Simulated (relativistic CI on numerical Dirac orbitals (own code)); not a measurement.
Line list: Electric-dipole lines, Bh XXXII

Computed by Dirac-Coulomb-Breit CI, separate exchange-only KLI orbitals for each configuration, a model potential for QED, unscaled Slater integrals (own radial code, finite nucleus).

Configurations in the expansion (outside the closed core [Kr] 4d10): 4f14 5s2 5p6 5d8, 4f14 5s2 5p6 5d7 5f, 4f14 5s2 5p5 5d9, 4f14 5s2 5p6 5d7 6s, 4f14 5s2 5p6 5d7 5g, 4f14 5s2 5p5 5d8 5f, 4f14 5s 5p6 5d9, 4f14 5s2 5p6 5d7 6p, 4f14 5s2 5p6 5d6 5f 6s, 4f14 5s2 5p5 5d8 5g, 4f14 5s 5p6 5d8 5f, 4f14 5s2 5p6 5d6 6s 6p, 4f14 5s2 5p6 5d7 6d, 4f14 5s2 5p5 5d8 6s, 4f14 5s2 5p6 5d7 6f, 4f14 5s2 5p6 5d7 7p, 4f14 5s2 5p5 5d8 6d, 4f13 5s2 5p6 5d9, 4f14 5p6 5d9 5f, 4f14 5s2 5p6 5d6 6s2, 4f14 5s2 5p6 5d5 5f 6s2, 4f14 5s2 5p6 5d5 5g 6s2, 4f14 5s2 5p5 5d6 5f 6s2, 4f14 5p6 5d10, 4f14 5p5 5d10 5f, 4f14 5p6 5d9 6s, 4f14 5p5 5d10 6s, 4f14 5p5 5d9 5f 6s. Double excitations out of closed p, d and f shells are left out; levels of such configurations are missing from the list, as are those of other unlisted configurations, and high levels can miss mixing partners. These lack a partner that the ground configuration has and come out too high: 4f14 5s2 5p5 5d8 5g, 4f14 5s2 5p5 5d8 6d.

```tsv
λ vac (nm)	Lower	Upper	A (s⁻¹)	log gf	S velocity/length
3.6245	4f14 5s2 5p6 5d8 3F_3 [4]	4f14 5s2 5p5 5d9 1F°_3 [386]	2.61e+12	0.56	0.93
3.6426	4f14 5s2 5p6 5d8 3F_3 [4]	4f14 5s2 5p5 5d9 3P°_2 [381]	2.99e+12	0.47	0.93
3.6720	4f14 5s2 5p6 5d8 1G_4 [7]	4f14 5s2 5p5 5d9 1F°_3 [386]	6.33e+12	0.95	0.93
3.6728	4f14 5s2 5p6 5d8 3P_2 [5]	4f14 5s2 5p5 5d9 3P°_2 [381]	3.92e+12	0.60	0.92
3.6854	4f14 5s2 5p6 5d8 3P_1 [6]	4f14 5s2 5p5 5d9 3P°_2 [381]	3.26e+12	0.52	0.88
3.7861	4f14 5s2 5p6 5d8 3F_4 [1]	4f14 5s2 5p6 5d7 6p 3D°_3 [304]	1.44e+12	0.34	0.90
3.8133	4f14 5s2 5p6 5d8 3F_4 [1]	4f14 5s2 5p6 5d7 6p 3F°_4 [301]	1.78e+12	0.54	0.90
4.2984	4f14 5s2 5p6 5d8 1D_2 [2]	4f14 5s2 5p6 5d7 6p 3F°_2 [279]	1.65e+12	0.36	0.79
4.2995	4f14 5s2 5p6 5d8 3F_4 [1]	4f14 5s2 5p6 5d7 6p 3G°_5 [275]	2.15e+12	0.82	0.79
4.2999	4f14 5s2 5p6 5d8 1D_2 [2]	4f14 5s2 5p6 5d7 6p 1F°_3 [278]	1.69e+12	0.51	0.79
4.3153	4f14 5s2 5p6 5d8 3F_3 [4]	4f14 5s2 5p6 5d7 6p 3D°_2 [291]	1.99e+12	0.44	0.78
4.3169	4f14 5s2 5p6 5d8 3F_4 [1]	4f14 5s2 5p6 5d7 6p 3D°_3 [273]	1.57e+12	0.49	0.79
4.3181	4f14 5s2 5p6 5d8 3P_2 [5]	4f14 5s2 5p6 5d7 6p 3F°_3 [294]	1.55e+12	0.48	0.79
4.3411	4f14 5s2 5p6 5d8 1G_4 [7]	4f14 5s2 5p6 5d7 6p 1G°_4 [295]	2.46e+12	0.80	0.77
4.3476	4f14 5s2 5p6 5d8 3F_4 [1]	4f14 5s2 5p6 5d7 6p 3F°_4 [271]	1.53e+12	0.59	0.78
5.0652	4f14 5s2 5p6 5d8 3F_3 [4]	4f14 5s2 5p6 5d7 5f 3D°_3 [252]	2.01e+12	0.73	0.71
5.0654	4f14 5s2 5p6 5d8 3F_3 [4]	4f14 5s2 5p6 5d7 5f 1G°_4 [251]	2.45e+12	0.93	0.75
5.0726	4f14 5s2 5p6 5d8 3P_2 [5]	4f14 5s2 5p6 5d7 5f 3P°_1 [255]	2.75e+12	0.50	0.75
5.0868	4f14 5s2 5p6 5d8 1G_4 [7]	4f14 5s2 5p6 5d7 5f 1H°_5 [257]	8.84e+12	1.58	0.76
5.0895	4f14 5s2 5p6 5d8 3F_4 [1]	4f14 5s2 5p6 5d7 5f 3G°_5 [179]	7.98e+12	1.53	0.74
5.0921	4f14 5s2 5p6 5d8 3P_1 [6]	4f14 5s2 5p6 5d7 5f 3P°_0 [256]	8.88e+12	0.54	0.73
5.0940	4f14 5s2 5p6 5d8 1D_2 [2]	4f14 5s2 5p6 5d7 5f 1D°_2 [196]	7.91e+12	1.19	0.72
5.0957	4f14 5s2 5p6 5d8 1D_2 [2]	4f14 5s2 5p6 5d7 5f 1F°_3 [194]	7.23e+12	1.29	0.72
5.0966	4f14 5s2 5p6 5d8 3P_1 [6]	4f14 5s2 5p6 5d7 5f 3P°_1 [255]	5.43e+12	0.80	0.71
5.0986	4f14 5s2 5p6 5d8 3P_2 [5]	4f14 5s2 5p6 5d7 5f 3D°_2 [253]	4.59e+12	0.95	0.70
5.1075	4f14 5s2 5p6 5d8 3P_0 [3]	4f14 5s2 5p6 5d7 5f 1P°_1 [218]	7.85e+12	0.96	0.70
5.1083	4f14 5s2 5p6 5d8 3F_4 [1]	4f14 5s2 5p6 5d7 5f 3D°_3 [177]	7.12e+12	1.29	0.70
5.1145	4f14 5s2 5p6 5d8 3F_4 [1]	4f14 5s2 5p6 5d7 5f 3F°_4 [175]	7.30e+12	1.41	0.69
5.1191	4f14 5s2 5p6 5d8 1D_2 [2]	4f14 5s2 5p6 5d7 5f 1P°_1 [188]	4.62e+12	0.74	0.67
5.1229	4f14 5s2 5p6 5d8 3P_1 [6]	4f14 5s2 5p6 5d7 5f 3D°_2 [253]	3.32e+12	0.82	0.70
5.1239	4f14 5s2 5p6 5d8 3P_2 [5]	4f14 5s2 5p6 5d7 5f 3D°_3 [252]	6.33e+12	1.24	0.72
5.1250	4f14 5s2 5p6 5d8 3F_3 [4]	4f14 5s2 5p6 5d7 5f 3F°_3 [244]	3.19e+12	0.94	0.70
5.1297	4f14 5s2 5p6 5d8 1D_2 [2]	4f14 5s2 5p6 5d7 5f 3D°_1 [186]	2.30e+12	0.44	0.68
5.1362	4f14 5s2 5p6 5d8 3F_2 [8]	4f14 5s2 5p6 5d7 5f 3G°_3 [284]	8.57e+12	1.38	0.73
5.1368	4f14 5s2 5p6 5d8 3F_3 [4]	4f14 5s2 5p6 5d7 5f 3G°_4 [241]	5.72e+12	1.31	0.73
5.1500	4f14 5s2 5p6 5d8 3F_3 [4]	4f14 5s2 5p6 5d7 5f 3D°_2 [240]	3.97e+12	0.90	0.69
5.1587	4f14 5s2 5p6 5d8 1G_4 [7]	4f14 5s2 5p6 5d7 5f 1G°_4 [251]	5.28e+12	1.28	0.66
5.2206	4f14 5s2 5p6 5d8 1G_4 [7]	4f14 5s2 5p6 5d7 5f 3F°_3 [244]	2.91e+12	0.92	0.70
5.2328	4f14 5s2 5p6 5d8 1G_4 [7]	4f14 5s2 5p6 5d7 5f 3G°_4 [241]	1.72e+12	0.80	0.63
5.2350	4f14 5s2 5p6 5d8 3P_2 [5]	4f14 5s2 5p6 5d7 5f 3D°_1 [237]	3.84e+12	0.67	0.67
5.2361	4f14 5s2 5p6 5d8 3P_1 [6]	4f14 5s2 5p6 5d7 5f 3D°_2 [240]	2.20e+12	0.66	0.67
5.2811	4f14 5s2 5p6 5d8 1S_0 [9]	4f14 5s2 5p6 5d7 5f 1P°_1 [285]	5.71e+12	0.86	0.67
5.4316	4f14 5s2 5p6 5d8 3F_2 [8]	4f14 5s2 5p6 5d7 5f 3F°_2 [269]	1.99e+12	0.64	0.66
5.5510	4f14 5s2 5p6 5d8 3F_3 [4]	4f14 5s2 5p6 5d7 5f 1F°_3 [212]	9.61e+11	0.49	0.62
5.6633	4f14 5s2 5p6 5d8 1G_4 [7]	4f14 5s2 5p6 5d7 5f 1F°_3 [212]	1.06e+12	0.55	0.63
```

Terms are leading LS components. Brackets give the number of a level in order of energy, since labels repeat. The list gives strong lines, with weight on those to low levels, among the lowest 400 of 6996 levels, so that lines to higher ones, which can be the strongest, are missing. Levels whose partners in the same complex of configurations lie outside the list can be far off, and so can their lines. Rates are taken at the computed energies, electric ones in the length gauge. A velocity-to-length ratio far from 1 marks an uncertain rate.

At this charge energies of transitions that change n are usually good to better than 1 %, and those within a shell (Δn = 0) to a few per cent. Terms inside the open d or f shell come out 10 to 20 % too wide with unscaled integrals.

**Question.** From the table, what is the radiative lifetime of 4f14 5s2 5p5 5d9 3P°_2?

**Answer.** The listed rates from this level add up to about 1.02e+13 s⁻¹, 100 % of its decay; with all channels τ = 9.82e-14 s.

LS names give the leading component of a level, which can be under half, so a name can repeat, a term be missing and a line seem to break the LS rules.

Run time: the run behind this needed 10 s on one thread of Arm Neoverse V1. The host was shared, so the time is rough.
